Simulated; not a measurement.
BH$_{5}$OSSi, SMILES `OBS[SiH3]`. Total charge 0; spin multiplicity 1.

```xyz
9

O     0.4196    1.8363    0.4695
B     0.2361    1.4812   -0.8149
S    -0.1173   -0.1899   -1.4610
Si   -0.2872   -1.4228    0.2755
H     0.3792    1.1077    1.0996
H     0.3144    2.3288   -1.6514
H    -1.7082   -1.6954    0.5999
H     0.3355   -0.7496    1.4535
H     0.4280   -2.6964    0.0294
```

Q: List the harmonic frequencies (cm⁻¹, unscaled) at PBE0-D4/def2-TZVP. (An estimate is asked.)

A: Computed: 52, 162, 181, 402, 513, 619, 632, 643, 705, 861, 929, 939, 958, 1017, 1163, 1359, 2182, 2242, 2255, 2650, 3796.

Q: Is this a minimum?

A: Yes, all 21 modes are real.

Q: Give the ideal-gas thermochemistry at 298.15 K and 1 bar (rigid rotor, harmonic oscillator; point group C1, symmetry number 1).

A: Zero-point energy 145.1 kJ/mol; H(298) − E = 163.9 kJ/mol; entropy 331.3 J/(mol·K), of which translation 165.3, rotation 110.2, vibration 55.8; G(298) − E = 65.1 kJ/mol. Modes under 100 cm⁻¹ are hindered rotations or soft bends, so the harmonic entropy is rough.

Q: Rotational constants (cm⁻¹)?

A: 0.2277, 0.1034, 0.07297.

Wall times of runs on this molecule (9 atoms): PBE0-D4/def2-TZVP relaxation, 30 s; PBE0-D4/def2-TZVP vibrational analysis, 1.9 min. They ran on 2 threads of Arm Neoverse V2. The hosts were shared with other jobs. The program was a development build.
